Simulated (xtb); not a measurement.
xtb input (GFN1-xTB):

```bash
xtb mol.xyz --gfn 1 --sp --chrg 0 --uhf 4
```
mol.xyz:
```
1

Ru     0.00000000     0.00000000     0.00000000
```

Output:

```
-----------------------------------------------------------
     |                   =====================                   |
     |                           x T B                           |
     |                   =====================                   |
     |                         S. Grimme                         |
     |          Mulliken Center for Theoretical Chemistry        |
     |                    University of Bonn                     |
      -----------------------------------------------------------

   xtb is free software: you can redistribute it and/or modify it under
   the terms of the GNU Lesser General Public License as published by
   the Free Software Foundation, either version 3 of the License, or
   (at your option) any later version.

   xtb is distributed in the hope that it will be useful,
   but WITHOUT ANY WARRANTY; without even the implied warranty of
   MERCHANTABILITY or FITNESS FOR A PARTICULAR PURPOSE.  See the
   GNU Lesser General Public License for more details.

   Cite this work as:
   * C. Bannwarth, E. Caldeweyher, S. Ehlert, A. Hansen, P. Pracht,
     J. Seibert, S. Spicher, S. Grimme, WIREs Comput. Mol. Sci., 2020, 11,
     e01493. DOI: 10.1002/wcms.1493

   for GFN2-xTB:
   * C. Bannwarth, S. Ehlert and S. Grimme., J. Chem. Theory Comput., 2019,
     15, 1652-1671. DOI: 10.1021/acs.jctc.8b01176
   for GFN1-xTB:
   * S. Grimme, C. Bannwarth, P. Shushkov, J. Chem. Theory Comput., 2017,
     13, 1989-2009. DOI: 10.1021/acs.jctc.7b00118
   for GFN0-xTB:
   * P. Pracht, E. Caldeweyher, S. Ehlert, S. Grimme, ChemRxiv, 2019, preprint.
     DOI: 10.26434/chemrxiv.8326202.v1
   for GFN-FF:
   * S. Spicher and S. Grimme, Angew. Chem. Int. Ed., 2020, 59, 15665-15673.
     DOI: 10.1002/anie.202004239

   for ALPB and GBSA implicit solvation:
   * S. Ehlert, M. Stahn, S. Spicher, S. Grimme, J. Chem. Theory Comput.,
     2021, 17, 4250-4261. DOI: 10.1021/acs.jctc.1c00471

   for ddCOSMO and CPCM-X implicit solvation:
   * M. Stahn, S. Ehlert, S. Grimme, J. Phys. Chem. A,
     2023, XX, XXXX-XXXX. DOI: 10.1021/acs.jpca.3c04382

   for DFT-D4:
   * E. Caldeweyher, C. Bannwarth and S. Grimme, J. Chem. Phys., 2017,
     147, 034112. DOI: 10.1063/1.4993215
   * E. Caldeweyher, S. Ehlert, A. Hansen, H. Neugebauer, S. Spicher,
     C. Bannwarth and S. Grimme, J. Chem. Phys., 2019, 150, 154122.
     DOI: 10.1063/1.5090222
   * E. Caldeweyher, J.-M. Mewes, S. Ehlert and S. Grimme, Phys. Chem. Chem. Phys.
     2020, 22, 8499-8512. DOI: 10.1039/D0CP00502A

   for sTDA-xTB:
   * S. Grimme and C. Bannwarth, J. Chem. Phys., 2016, 145, 054103.
     DOI: 10.1063/1.4959605

   in the mass-spec context:
   * V. Asgeirsson, C. Bauer and S. Grimme, Chem. Sci., 2017, 8, 4879.
     DOI: 10.1039/c7sc00601b
   * J. Koopman and S. Grimme, ACS Omega 2019, 4, 12, 15120-15133.
     DOI: 10.1021/acsomega.9b02011

   for metadynamics refer to:
   * S. Grimme, J. Chem. Theory Comput., 2019, 155, 2847-2862
     DOI: 10.1021/acs.jctc.9b00143

   for SPH calculations refer to:
   * S. Spicher and S. Grimme, J. Chem. Theory Comput., 2021, 17, 1701-1714
     DOI: 10.1021/acs.jctc.0c01306

   for ONIOM refer to:
   * C. Plett, A. Katbashev, S. Ehlert, S. Grimme, M. Bursch,
     Phys. Chem. Chem. Phys., 2023, 25, 17860-17868. DOI: 10.1039/D3CP02178E

   for DIPRO refer to:
   * J. Kohn, N. Gildemeister, S. Grimme, D. Fazzi, A. Hansen,
     J. Chem. Phys., 2023, just accepted.

   for PTB refer to:
   * S. Grimme, M. Mueller, A. Hansen, J. Chem. Phys., 2023, 158, 124111.
     DOI: 10.1063/5.0137838

   with help from (in alphabetical order)
   P. Atkinson, C. Bannwarth, F. Bohle, G. Brandenburg, E. Caldeweyher
   M. Checinski, S. Dohm, S. Ehlert, S. Ehrlich, I. Gerasimov, C. Hölzer
   A. Katbashev, J. Kohn, J. Koopman, C. Lavigne, S. Lehtola, F. März, M. Müller,
   F. Musil, H. Neugebauer, J. Pisarek, C. Plett, P. Pracht, F. Pultar,
   J. Seibert, P. Shushkov, S. Spicher, M. Stahn, M. Steiner, T. Strunk,
   J. Stückrath, T. Rose, and J. Unsleber

   ID    Z sym.   atoms
    1   44 Ru     1

           -------------------------------------------------
          |                Calculation Setup                |
           -------------------------------------------------

           -------------------------------------------------
          |                 G F N 1 - x T B                 |
           -------------------------------------------------

        Reference                      10.1021/acs.jctc.7b00118
      * Hamiltonian:
        H0-scaling (s, p, d)           1.850000    2.250000    2.000000
        zeta-weighting                 0.000000
      * Dispersion:
        s8                             2.400000
        a1                             0.630000
        a2                             5.000000
        s9                             0.000000
      * Repulsion:
        kExp                           1.500000
        rExp                           1.000000
      * Coulomb:
        alpha                          2.000000
        third order                    atomic
        anisotropic                    false
      * Halogen bond correction:
        rad-scale                      1.300000
        damping                        0.440000

          ...................................................
          :                      SETUP                      :
          :.................................................:
          :  # basis functions                  10          :
          :  # atomic orbitals                   9          :
          :  # shells                            3          :
          :  # electrons                         8          :
          :  # halogen bonds                     0          :
          :  max. iterations                   250          :
          :  Hamiltonian                  GFN1-xTB          :
          :  restarted?                      false          :
          :  GBSA solvation                  false          :
          :  PC potential                    false          :
          :  electronic temp.          300.0000000     K    :
          :  accuracy                    1.0000000          :
          :  -> integral cutoff          0.2500000E+02      :
          :  -> integral neglect         0.1000000E-07      :
          :  -> SCF convergence          0.1000000E-05 Eh   :
          :  -> wf. convergence          0.2000000E-04 e    :
          :  Broyden damping             0.4000000          :
          :  net charge                          0          :
          :  unpaired electrons                  4          :
          ...................................................

 iter      E             dE          RMSdq      gap      omega  full diag
   1     -3.0521195 -0.305212E+01  0.141E+01    0.73       0.7  T
   2     -3.0521195 -0.222018E-08  0.113E+01    0.71       0.7  T
   3     -3.0521195 -0.240744E-08  0.871E+00    0.69       0.7  T
   4     -3.0521195 -0.232054E-08  0.641E+00    0.67       0.7  T
   5     -3.0521195 -0.193982E-08  0.446E+00    0.66       0.7  T
   6     -3.0521195 -0.137075E-08  0.290E+00    0.65       0.6  T
   7     -3.0521195 -0.797463E-09  0.173E+00    0.64       0.6  T
   8     -3.0521195 -0.371633E-09  0.931E-01    0.63       0.6  T
   9     -3.0521195 -0.129108E-09  0.466E-01    0.63       0.6  T
  10     -3.0521195 -0.365565E-10  0.233E-01    0.63       0.6  T
  11     -3.0521195 -0.106692E-10  0.116E-01    0.63       0.6  T
  12     -3.0521195 -0.335465E-11  0.582E-02    0.63       0.6  T
  13     -3.0521195 -0.117151E-11  0.291E-02    0.63       0.6  T
  14     -3.0521195 -0.456524E-12  0.146E-02    0.63       0.6  T
  15     -3.0521195 -0.196732E-12  0.728E-03    0.63       0.6  T
  16     -3.0521195 -0.914824E-13  0.364E-03    0.63       0.6  T
  17     -3.0521195 -0.426326E-13  0.182E-03    0.63       0.6  T
  18     -3.0521195 -0.213163E-13  0.909E-04    0.63       0.6  T
  19     -3.0521195 -0.102141E-13  0.455E-04    0.63       0.6  T
  20     -3.0521195 -0.488498E-14  0.227E-04    0.63       0.6  T
  21     -3.0521195 -0.266454E-14  0.114E-04    0.63       0.6  T
  22     -3.0521195 -0.133227E-14  0.568E-05    0.63       0.6  T

   *** convergence criteria satisfied after 22 iterations ***

         #    Occupation            Energy/Eh            Energy/eV
      -------------------------------------------------------------
         1        1.4000           -0.3735043             -10.1636
         2        1.4000           -0.3735043             -10.1636
         3        1.4000           -0.3735043             -10.1636
         4        1.4000           -0.3735043             -10.1636
         5        1.4000           -0.3735043             -10.1636
         6        1.0000           -0.2068101              -5.6276 (HOMO)
         7        0.0000           -0.1838331              -5.0024 (LUMO)
         8        0.0000           -0.1838331              -5.0024
         9        0.0000           -0.1838331              -5.0024
      -------------------------------------------------------------
                  HL-Gap            0.0229770 Eh            0.6252 eV
             Fermi-level           -0.2848665 Eh           -7.7516 eV

 SCC (total)                   0 d,  0 h,  0 min,  0.001 sec
 SCC setup                      ...        0 min,  0.000 sec (  7.354%)
 Dispersion                     ...        0 min,  0.000 sec (  2.907%)
 classical contributions        ...        0 min,  0.000 sec (  0.616%)
 integral evaluation            ...        0 min,  0.000 sec ( 24.956%)
 iterations                     ...        0 min,  0.000 sec ( 56.395%)
 molecular gradient             ...        0 min,  0.000 sec (  1.777%)
 printout                       ...        0 min,  0.000 sec (  5.440%)

         :::::::::::::::::::::::::::::::::::::::::::::::::::::
         ::                     SUMMARY                     ::
         :::::::::::::::::::::::::::::::::::::::::::::::::::::
         :: total energy              -3.052119490398 Eh    ::
         :: gradient norm              0.000000000000 Eh/a0 ::
         :: HOMO-LUMO gap              0.625235487451 eV    ::
         ::.................................................::
         :: SCC energy                -3.052119490398 Eh    ::
         :: -> electrostatic           0.002204157494 Eh    ::
         :: repulsion energy           0.000000000000 Eh    ::
         :: dispersion energy          0.000000000000 Eh    ::
         :: halogen bond corr.         0.000000000000 Eh    ::
         :: add. restraining           0.000000000000 Eh    ::
         :: total charge              -0.000000000776 e     ::
         :::::::::::::::::::::::::::::::::::::::::::::::::::::

           -------------------------------------------------
          |                Property Printout                |
           -------------------------------------------------

    * Orbital Energies and Occupations

         #    Occupation            Energy/Eh            Energy/eV
      -------------------------------------------------------------
         1        1.4000           -0.3735043             -10.1636
         2        1.4000           -0.3735043             -10.1636
         3        1.4000           -0.3735043             -10.1636
         4        1.4000           -0.3735043             -10.1636
         5        1.4000           -0.3735043             -10.1636
         6        1.0000           -0.2068101              -5.6276 (HOMO)
         7        0.0000           -0.1838331              -5.0024 (LUMO)
         8        0.0000           -0.1838331              -5.0024
         9        0.0000           -0.1838331              -5.0024
      -------------------------------------------------------------
                  HL-Gap            0.0229770 Eh            0.6252 eV
             Fermi-level           -0.2848665 Eh           -7.7516 eV
Note: The following floating-point exceptions are signalling: IEEE_DENORMAL
normal termination of xtb

  Mulliken/CM5 charges         n(s)   n(p)   n(d)
     1Ru   -0.00000 -0.00000   1.000  0.000  7.000

Wiberg/Mayer (AO) data.
largest (>0.10) Wiberg bond orders for each atom

 ---------------------------------------------------------------------------
     #   Z sym  total        # sym  WBO       # sym  WBO       # sym  WBO
 ---------------------------------------------------------------------------
     1  44 Ru   0.000
 ---------------------------------------------------------------------------

 dipole moment from electron density (au)
     X       Y       Z
   0.0000   0.0000   0.0000  total (Debye):    0.000

           -------------------------------------------------
          | TOTAL ENERGY               -3.052119490398 Eh   |
          | GRADIENT NORM               0.000000000000 Eh/α |
          | HOMO-LUMO GAP               0.625235487451 eV   |
           -------------------------------------------------

------------------------------------------------------------------------
------------------------------------------------------------------------
 total:
 SCF:
```
